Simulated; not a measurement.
Program: an electronic-structure code. Geometries: PBE0-D4/def2-TZVP. ΔE: electronic, gas phase. CBS: MP2 limit from def2 TZ/QZ plus the TZ coupled-cluster correction, frozen cores. This one scheme is used for every species. Functionals use def2-TZVPP. For Ge outer-core shells are correlated without core-valence functions, which leaves a few kJ/mol of doubt a bond. Scalar relativity is left out up to krypton. Each species was taken in one conformer, which may not be the lowest.

`[NH2][Ge]1([OH])[CH2][O]1` + H–F → `[OH][Ge]1([F])[CH2][O]1` + NH₃  (ligand exchange at a Ge–N bond)

```csv
level,ΔE (kJ/mol)
revPBE,-42.0
MP2/def2-SVP,-38.9
```

Task: What does CCSD(T)/CBS give? (An estimate is asked.)

Result: Computed: -27.3 kJ/mol. The listed levels differ from it by -14.7, -11.6 kJ/mol.

Largest T1 diagnostic among the species: 0.013.

In def2-TZVPP, CCSD(T) changes the Hartree–Fock value by +12.4 kJ/mol (the triples alone add +0.7 kJ/mol) and MP2 changes it by +16.3 kJ/mol. From r2SCAN to r2SCAN0 (25 % exact exchange), in def2-TZVPP and without D4, ΔE moves by +5.2 kJ/mol.

CCSD(T)/CBS has its own doubt, a few kJ/mol and more with outer-core shells, so smaller differences from it don't rank the levels.

Wall times of runs on species here (2 to 10 atoms): PBE0-D4/def2-TZVPP single point (4 runs), 0.15 to 4.6 s each; PBE0-D4/def2-TZVP vibrational analysis (4 runs), 1.2 s to 3.7 min each. They ran on 2 to 4 threads of AMD EPYC 7R13 or AMD EPYC 9R45 (where recorded). Some hosts were shared, so the times are rough. The program was a development build.
